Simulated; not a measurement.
Ir, 77 electrons, occupied as [Xe] 4f14 5d7 6s2 (the NIST ground configuration). All-electron calculation, scalar-relativistic Kohn-Sham, PBE, spin-polarised, spherical densities, point nucleus; open shells are filled with parallel spins first (spin-orbit coupling, left out, can overturn this in heavy ions). Program: a radial shooting solver on a logarithmic mesh with Libxc functionals.

Normalised radial functions P(r) = r R(r), r in bohr:

```
   r/bohr * 5d up, o 6p up, + 6p down (the largest magnitude, 0.838, reaches the edge; | marks zero, & curves that meet)
 0.002794                             &
 0.003279                             &
 0.003848                             &
 0.004516                             &
 0.005342                             &
 0.006268                             &
 0.007356                             &
 0.008633                             &
  0.01021                             *&
  0.01198                             *&
  0.01406                             *&
   0.0165                             *&
  0.01937                             |&
  0.02291                             |&o
  0.02688                             |*&
  0.03155                             | &
  0.03702                             | &
  0.04345                             | &*
  0.05139                             |+o *
  0.06031                             |&   *
  0.07078                             &     *
  0.08306                            &|      *
  0.09747                           o+|       *
   0.1153                           & |       *
   0.1353                          o+ |      *
   0.1588                           & |    *
   0.1863                            &| *
   0.2187                          *  &
   0.2587                      *      | &
   0.3035                  *          |  &
   0.3562                *            |  +o
    0.418                  *          |  &
   0.4906                      *      |&
   0.5803                           &*|
    0.681                        o+   |      *
   0.7991                       o+    |              *
   0.9378                       &     |                    *
    1.101                        o+   |                         *
    1.302                           o+|                          *
    1.528                             | &                       *
    1.793                             |     +o               *
    2.104                             |        + o       *
    2.489                             |           + o*
    2.921                             |          *  + o
    3.427                             |      *       +o
    4.022                             |   *          +o
     4.72                             |  *          &
    5.583                             |*          &
    6.552                             |*       o+
    7.689                             *      o+
    9.023                             *   o+
    10.59                             *  &
    12.53                             *o+
     14.7                             *&
    17.25                             &+
```

5d up: eigenvalue -7.942 eV, 2 radial nodes at r = 0.200, 0.587 bohr, <r> = 1.70 bohr, 90 % of the charge inside 2.68 bohr. 6p up (empty): eigenvalue -1.360 eV, 4 radial nodes at r = 0.0750, 0.217, 0.525, 1.39 bohr, <r> = 4.48 bohr, 90 % of the charge inside 7.03 bohr. 6p down (empty): eigenvalue -1.053 eV, 4 radial nodes at r = 0.0750, 0.217, 0.525, 1.39 bohr, <r> = 4.91 bohr, 90 % of the charge inside 7.78 bohr.

Time and hardware: the run behind this took 0.33 s of wall time on one thread of Arm Neoverse V2. The host was shared, so the time is rough.
